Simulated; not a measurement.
Consider the ligand exchange at a B–C bond: `BCC(B)O` + `O[SiH2]S[SiH3]` → `BO[SiH2]S[SiH3]` + `BCCO`.

Gas-phase electronic energies from the program, PBE0-D4/def2-TZVP geometries. CCSD(T)/CBS adds triple-zeta CCSD(T) − MP2 to the extrapolated MP2 energy (def2 sets, frozen cores). Functionals use def2-TZVPP. One conformer a species, not always the lowest.

CCSD(T)/CBS gives -139.8 kJ/mol.

(1) Another level gave -142.6 kJ/mol. Which?
A. HF/def2-TZVPP
B. CCSD/def2-TZVPP
C. r2SCAN/def2-TZVPP
D. PBE-D4/def2-TZVPP

Largest T1 diagnostic among the species: 0.013.

Answers

(1) B. CCSD/def2-TZVPP -142.6, HF/def2-TZVPP -156.2, PBE-D4 -133.0, r2SCAN -137.3 kJ/mol.

In def2-TZVPP, CCSD(T) changes the Hartree–Fock value by +15.3 kJ/mol (the triples alone add +1.6 kJ/mol) and MP2 changes it by +15.7 kJ/mol. From PBE to PBE0 (25 % exact exchange), in def2-TZVPP and without D4, ΔE moves by −3.2 kJ/mol.

CCSD(T)/CBS has its own doubt, a few kJ/mol and more with outer-core shells, so smaller differences from it don't rank the levels.

Wall times of runs on species here (10 to 13 atoms): PBE-D4/def2-TZVPP single point (4 runs), 1.6 to 4.4 s each; CCSD(T)/def2-TZVPP single point (4 runs), 72 s to 4 min each. They ran on 2 to 4 threads of various Arm Neoverse and Intel Xeon processors (where recorded). Some hosts were shared with other jobs. The program was a development build.
